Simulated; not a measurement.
## Nudged elastic band run: H₆S₂Si₂

Input file:

```yaml
crystal:
  periodic: [false, false, false]
  atoms:
    - { symbol: Si, position_ang: [-0.221574, 0.063877, -0.738293] }
    - { symbol: S, position_ang: [1.19055, 1.62799, -1.265849] }
    - { symbol: S, position_ang: [0.521358, -1.917003, -1.223694] }
    - { symbol: H, position_ang: [0.7897, -1.673699, -2.515109] }
    - { symbol: H, position_ang: [-1.405565, 0.39432, -1.566787] }
    - { symbol: Si, position_ang: [-0.697997, 0.068353, 1.58377] }
    - { symbol: H, position_ang: [2.19431, 1.205429, -0.483352] }
    - { symbol: H, position_ang: [-1.349929, 1.35629, 1.937997] }
    - { symbol: H, position_ang: [0.578219, -0.06476, 2.335725] }
    - { symbol: H, position_ang: [-1.599072, -1.060798, 1.935692] }
basis:
  gaussian: { orbitals: cc-pVDZ }
hamiltonian:
  xc: hf
neb:
  order_check: false
  images: 5
  f_tol: 0.05
  max_iterations: 60
  final_atoms:
    - { symbol: Si, position_ang: [-0.76899031, -0.87322037, -0.5639259] }
    - { symbol: S, position_ang: [1.40377043, 1.35048949, -1.4315875] }
    - { symbol: S, position_ang: [0.0589545, -2.59618495, -1.01459941] }
    - { symbol: H, position_ang: [1.62212192, 0.63289941, -2.5429844] }
    - { symbol: H, position_ang: [-1.62146108, -0.11749533, -1.5202664] }
    - { symbol: Si, position_ang: [-0.78028868, 0.05865939, 1.61957915] }
    - { symbol: H, position_ang: [2.43366037, 0.81165781, -0.76353345] }
    - { symbol: H, position_ang: [-1.1690666, 1.49329809, 1.5624926] }
    - { symbol: H, position_ang: [0.5804169, -0.07366433, 2.20025409] }
    - { symbol: H, position_ang: [-1.75911744, -0.68644021, 2.45467121] }
  initial_path:
    images:
      - { positions_ang: [[-0.221574, 0.063877, -0.738293], [1.19055, 1.62799, -1.265849], [0.521358, -1.917003, -1.223694], [0.7897, -1.673699, -2.515109], [-1.405565, 0.39432, -1.566787], [-0.697997, 0.068353, 1.58377], [2.19431, 1.205429, -0.483352], [-1.349929, 1.35629, 1.937997], [0.578219, -0.06476, 2.335725], [-1.599072, -1.060798, 1.935692]] }
      - { positions_ang: [[-0.33667662, -0.08949273, -0.71970883], [1.17462552, 1.49160648, -1.37693158], [0.53262537, -1.93274665, -1.30233545], [1.00496517, -1.28346132, -2.34517314], [-1.48741996, 0.28940396, -1.55740372], [-0.69781879, 0.06284033, 1.5866289], [2.12314507, 1.17066554, -0.51479675], [-1.1503482, 1.40125584, 1.91162586], [0.53958039, -0.20771819, 2.32442971], [-1.70267795, -0.90235426, 1.993765]] }
      - { positions_ang: [[-0.45177924, -0.24286246, -0.70112466], [1.15870103, 1.35522296, -1.48801416], [0.54389275, -1.9484903, -1.38097689], [1.22023034, -0.89322365, -2.17523728], [-1.56927491, 0.18448793, -1.54802043], [-0.69764058, 0.05732766, 1.58948781], [2.05198014, 1.13590209, -0.5462415], [-0.9507674, 1.44622168, 1.88525471], [0.50094179, -0.35067637, 2.31313442], [-1.80628389, -0.74391053, 2.05183799]] }
      - { positions_ang: [[-0.56688186, -0.39623219, -0.6825405], [1.14277655, 1.21883944, -1.59909674], [0.55516012, -1.96423395, -1.45961834], [1.4354955, -0.50298597, -2.00530142], [-1.65112987, 0.07957189, -1.53863715], [-0.69746237, 0.05181499, 1.59234671], [1.98081521, 1.10113863, -0.57768625], [-0.75118661, 1.49118751, 1.85888357], [0.46230318, -0.49363456, 2.30183913], [-1.90988984, -0.58546679, 2.10991099]] }
      - { positions_ang: [[-0.63425134, -0.55522825, -0.6430023], [1.22977451, 1.26272279, -1.54326032], [0.38975825, -2.17488428, -1.3112787], [1.49770431, -0.12435751, -2.18452908], [-1.64124028, 0.01388282, -1.53251356], [-0.72507114, 0.05409645, 1.60142419], [2.1317636, 1.00464502, -0.63963532], [-0.89047994, 1.49189104, 1.76008658], [0.50167442, -0.35364448, 2.26797745], [-1.85963237, -0.6191246, 2.22483106]] }
      - { positions_ang: [[-0.70162083, -0.71422431, -0.6034641], [1.31677247, 1.30660614, -1.48742391], [0.22435637, -2.38553461, -1.16293905], [1.55991311, 0.25427095, -2.36375674], [-1.63135068, -0.05180626, -1.52638998], [-0.75267991, 0.05637792, 1.61050167], [2.28271199, 0.90815141, -0.70158439], [-1.02977327, 1.49259456, 1.66128959], [0.54104566, -0.21365441, 2.23411577], [-1.80937491, -0.6527824, 2.33975114]] }
      - { positions_ang: [[-0.76899031, -0.87322037, -0.5639259], [1.40377043, 1.35048949, -1.4315875], [0.0589545, -2.59618495, -1.01459941], [1.62212192, 0.63289941, -2.5429844], [-1.62146108, -0.11749533, -1.5202664], [-0.78028868, 0.05865939, 1.61957915], [2.43366037, 0.81165781, -0.76353345], [-1.1690666, 1.49329809, 1.5624926], [0.5804169, -0.07366433, 2.20025409], [-1.75911744, -0.68644021, 2.45467121]] }
```

Launched with:

```bash
$ dft run input.yaml --threads 2 --pin off --max-ram 3072MiB --backend cpu --events-out ev --progress --plain --runs-dir out
```

Output, in part (warnings, iteration lines, the closing report on the highest movable image, with atoms numbered from 0):

```
NEB end point (image 0): max|allowed force component| = 1.840e-2 eV/Å (the criterion of neb.relax_end_points is 1.000e-2)
NEB end point (image 6): max|allowed force component| = 2.750e-2 eV/Å (the criterion of neb.relax_end_points is 1.000e-2)
NEB iter   1: max|band force component| = 2.988e0 eV/Å  barrier→ = 2.4562 eV  barrier← = 1.0190 eV  Δτ_max = 0.2000 Å  (239 SCF iters)
NEB iter   2: max|band force component| = 7.666e-1 eV/Å  barrier→ = 2.1151 eV  barrier← = 0.6780 eV  Δτ_max = 0.1898 Å  (157 SCF iters)
NEB iter   3: max|band force component| = 1.491e0 eV/Å  barrier→ = 1.7837 eV  barrier← = 0.3466 eV  Δτ_max = 0.1008 Å  (158 SCF iters)
NEB iter   4: max|band force component| = 2.493e0 eV/Å  barrier→ = 1.8105 eV  barrier← = 0.3734 eV  CI = image 3  Δτ_max = 0.2000 Å  (162 SCF iters)
NEB iter   5: max|band force component| = 4.697e-1 eV/Å  barrier→ = 2.2169 eV  barrier← = 0.7798 eV  CI = image 3  Δτ_max = 0.1035 Å  (162 SCF iters)
NEB iter   6: max|band force component| = 6.277e-1 eV/Å  barrier→ = 2.2150 eV  barrier← = 0.7779 eV  CI = image 3  Δτ_max = 0.0494 Å  (164 SCF iters)
NEB iter   7: max|band force component| = 1.341e-1 eV/Å  barrier→ = 2.2059 eV  barrier← = 0.7688 eV  CI = image 3  Δτ_max = 0.0266 Å  (166 SCF iters)
NEB iter   8: max|band force component| = 1.050e-1 eV/Å  barrier→ = 2.2024 eV  barrier← = 0.7652 eV  CI = image 3  Δτ_max = 0.0516 Å  (170 SCF iters)
NEB iter   9: max|band force component| = 6.148e-2 eV/Å  barrier→ = 2.1997 eV  barrier← = 0.7626 eV  CI = image 3  Δτ_max = 0.0288 Å  (170 SCF iters)
NEB iter  10: max|band force component| = 1.109e-1 eV/Å  barrier→ = 2.1986 eV  barrier← = 0.7614 eV  CI = image 3  Δτ_max = 0.0144 Å  (163 SCF iters)
NEB iter  11: max|band force component| = 7.417e-2 eV/Å  barrier→ = 2.1976 eV  barrier← = 0.7605 eV  CI = image 3  Δτ_max = 0.0288 Å  (155 SCF iters)
NEB iter  12: max|band force component| = 6.564e-2 eV/Å  barrier→ = 2.1960 eV  barrier← = 0.7588 eV  CI = image 3  Δτ_max = 0.0288 Å  (167 SCF iters)
NEB iter  13: max|band force component| = 4.721e-2 eV/Å  barrier→ = 2.1945 eV  barrier← = 0.7573 eV  CI = image 3  Δτ_max = 0.0288 Å  (169 SCF iters)
NEB iter  14: max|band force component| = 4.648e-2 eV/Å  barrier→ = 2.1931 eV  barrier← = 0.7560 eV  CI = image 3  Δτ_max = 0.0410 Å  (36 SCF iters)
NEB iter  15: max|band force component| = 1.145e-1 eV/Å  barrier→ = 2.1918 eV  barrier← = 0.7547 eV  CI = image 3  Δτ_max = 0.0576 Å  (35 SCF iters)
NEB iter  16: max|band force component| = 2.681e-1 eV/Å  barrier→ = 2.1910 eV  barrier← = 0.7539 eV  CI = image 3  Δτ_max = 0.0288 Å  (164 SCF iters)
NEB iter  17: max|band force component| = 1.812e-1 eV/Å  barrier→ = 2.1903 eV  barrier← = 0.7532 eV  CI = image 3  Δτ_max = 0.0288 Å  (163 SCF iters)
NEB iter  18: max|band force component| = 2.305e-1 eV/Å  barrier→ = 2.1900 eV  barrier← = 0.7529 eV  CI = image 3  Δτ_max = 0.0144 Å  (169 SCF iters)
NEB iter  19: max|band force component| = 7.177e-2 eV/Å  barrier→ = 2.1898 eV  barrier← = 0.7527 eV  CI = image 3  Δτ_max = 0.0288 Å  (158 SCF iters)
NEB iter  20: max|band force component| = 4.993e-2 eV/Å  barrier→ = 2.1896 eV  barrier← = 0.7525 eV  CI = image 3  Δτ_max = 0.0000 Å  (332 SCF iters)
Total energy: -37453.67158798 eV, -1376.3970438480 hartree
Atom 0 at    -0.520282    -0.315670    -0.760395 Å, force     0.008881     0.008085    -0.000042 eV/Å
Atom 1 at     1.266833     1.032115    -1.575647 Å, force    -0.004365    -0.012084     0.010143 eV/Å
Atom 2 at     0.402985    -2.010012    -1.496640 Å, force    -0.001552    -0.002512    -0.003142 eV/Å
Atom 3 at     1.353616    -0.472786    -1.902927 Å, force    -0.001097     0.003514    -0.004362 eV/Å
Atom 4 at    -1.646405     0.296159    -1.510152 Å, force    -0.000803    -0.000317    -0.000977 eV/Å
Atom 5 at    -0.703734     0.074323     1.572913 Å, force    -0.003388    -0.003883    -0.002491 eV/Å
Atom 6 at     2.062085     0.948175    -0.498307 Å, force    -0.001034     0.000904    -0.000245 eV/Å
Atom 7 at    -1.125150     1.477183     1.832888 Å, force    -0.002783     0.002564    -0.000546 eV/Å
Atom 8 at     0.621539    -0.169291     2.200092 Å, force     0.002873     0.003158     0.001204 eV/Å
Atom 9 at    -1.711488    -0.860198     2.138274 Å, force     0.003267     0.000570     0.000457 eV/Å
Dipole moment:     0.054449     0.721683     0.365690 e Å
```

The run converged. The band force fell under the threshold earlier too, but the program's further tests of the path sent the band on. Neighbouring images differ by up to 1.8 eV, so the band resolves the path poorly. A vibrational analysis at the climbing image gives one clearly imaginary mode, 1435i cm⁻¹: a first-order saddle point. The orbitals stay closed-shell, which can raise the energy where a bond breaks towards radicals; this wasn't checked here.

Final band (atoms are numbered from 1 in the order of the input):

```json
{"image": "0", "path coordinate (Å)": "0.00", "energy (kcal/mol)": "0.0", "Si1–S2 (Å)": "2.17", "S3–H4 (Å)": "1.34", "S2–H4 (Å)": "3.55"}
{"image": "1", "path coordinate (Å)": "0.69", "energy (kcal/mol)": "1.1", "Si1–S2 (Å)": "2.17", "S3–H4 (Å)": "1.34", "S2–H4 (Å)": "3.14"}
{"image": "2", "path coordinate (Å)": "1.39", "energy (kcal/mol)": "10.1", "Si1–S2 (Å)": "2.21", "S3–H4 (Å)": "1.36", "S2–H4 (Å)": "2.40"}
{"image": "3", "path coordinate (Å)": "2.08", "energy (kcal/mol)": "50.5", "Si1–S2 (Å)": "2.38", "S3–H4 (Å)": "1.85", "S2–H4 (Å)": "1.54"}
{"image": "4", "path coordinate (Å)": "2.78", "energy (kcal/mol)": "36.9", "Si1–S2 (Å)": "2.73", "S3–H4 (Å)": "2.71", "S2–H4 (Å)": "1.34"}
{"image": "5", "path coordinate (Å)": "3.49", "energy (kcal/mol)": "33.5", "Si1–S2 (Å)": "3.10", "S3–H4 (Å)": "3.46", "S2–H4 (Å)": "1.34"}
{"image": "6", "path coordinate (Å)": "4.19", "energy (kcal/mol)": "33.1", "Si1–S2 (Å)": "3.23", "S3–H4 (Å)": "3.90", "S2–H4 (Å)": "1.34"}
```

Time of the run: 68 s on 2 threads of AMD EPYC 9R45 (Zen 5) (shared host), peak memory 0.25 GiB.
